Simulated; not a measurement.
Two structures of CH8BNS, closed shell, reached by relaxing down either side of one saddle point (PBE0-D4/def2-TZVP). Energies are electronic, without zero-point energy. Basis: def2-TZVPP and def2-QZVPP; cores frozen in the correlated methods. Extrapolation: Hartree–Fock as exp(−7.88 √X), correlation as X^−2.97. First:

```xyz
12
angstrom
B -1.1293 -0.5583 0.1273
S -0.3775 -1.7427 1.3968
H -1.1417 -0.9780 -1.0050
H -2.2073 -0.1945 0.5363
H -0.1419 1.1267 1.0500
N -0.2240 0.7998 0.0899
C 1.1168 0.6425 -0.4917
H 0.5263 -2.3609 0.6204
H -0.7472 1.5055 -0.4220
H 1.6511 -0.1008 0.0978
H 1.0083 0.2758 -1.5112
H 1.6664 1.5848 -0.4885
```

Second:

```json
{"atom": "B1", "x (Å)": "-1.4352", "y (Å)": "-0.1238", "z (Å)": "-0.8715"}
{"atom": "S2", "x (Å)": "0.4653", "y (Å)": "-1.0284", "z (Å)": "2.7511"}
{"atom": "H3", "x (Å)": "-1.1279", "y (Å)": "-1.0948", "z (Å)": "-1.5027"}
{"atom": "H4", "x (Å)": "-2.5694", "y (Å)": "0.1155", "z (Å)": "-0.5742"}
{"atom": "H5", "x (Å)": "-0.2453", "y (Å)": "-0.6183", "z (Å)": "1.6856"}
{"atom": "N6", "x (Å)": "-0.4405", "y (Å)": "0.7461", "z (Å)": "-0.4577"}
{"atom": "C7", "x (Å)": "0.9762", "y (Å)": "0.6426", "z (Å)": "-0.7305"}
{"atom": "H8", "x (Å)": "1.0218", "y (Å)": "-2.0344", "z (Å)": "2.0596"}
{"atom": "H9", "x (Å)": "-0.6944", "y (Å)": "1.5721", "z (Å)": "0.0632"}
{"atom": "H10", "x (Å)": "1.1599", "y (Å)": "-0.2642", "z (Å)": "-1.3064"}
{"atom": "H11", "x (Å)": "1.3330", "y (Å)": "1.4977", "z (Å)": "-1.3119"}
{"atom": "H12", "x (Å)": "1.5566", "y (Å)": "0.5897", "z (Å)": "0.1954"}
```

Task: Which bonds change from the first to the second?

Result: CH₅N ([CH3][NH2]) + BH₃S ([BH2][SH]) → CH₆BN ([BH2][NH][CH3]) + H₂S; bonds formed: S2–H5; dative contacts that become bonds: B1–N6; bonds broken: B1–S2, H5–N6.

Task: Give the saddle point's structure and its height above each. (Judge from chemistry; the value comes from the calculation.)

Result: By the calculation: 1.491 eV above the first and 1.051 eV above the second (CCSD(T) at an estimated basis limit (MP2 extrapolated from triple and quadruple zeta, plus CCSD(T) − MP2 in triple zeta)).
```
atom    x (Å)    y (Å)    z (Å)
  B1  -1.1223  -0.4548  -0.1507
  S2  -0.5993  -1.3886   1.7776
  H3  -0.8224  -1.2778  -0.9698
  H4  -2.2819  -0.2131   0.0345
  H5  -0.0768  -0.0614   1.3513
  N6  -0.1846   0.7195   0.0279
  C7   1.0516   0.7706  -0.7296
  H8   0.5017  -2.0296   1.3530
  H9  -0.6396   1.6193   0.0832
 H10   1.6046  -0.1605  -0.5827
 H11   0.8839   0.8838  -1.8067
 H12   1.6852   1.5926  -0.3879
```

T1 diagnostic: at most 0.012.

Labels in which every atom is bracketed show which atoms are joined, not bond orders.

For scale, one of the runs: CCSD(T)/def2-TZVPP, 247 basis functions (an equivalent command: `dft run in.yaml --threads 4`). Time: 93 s of wall clock on 4 CPU threads; the host was shared. Peak host memory: 5.1 GiB.
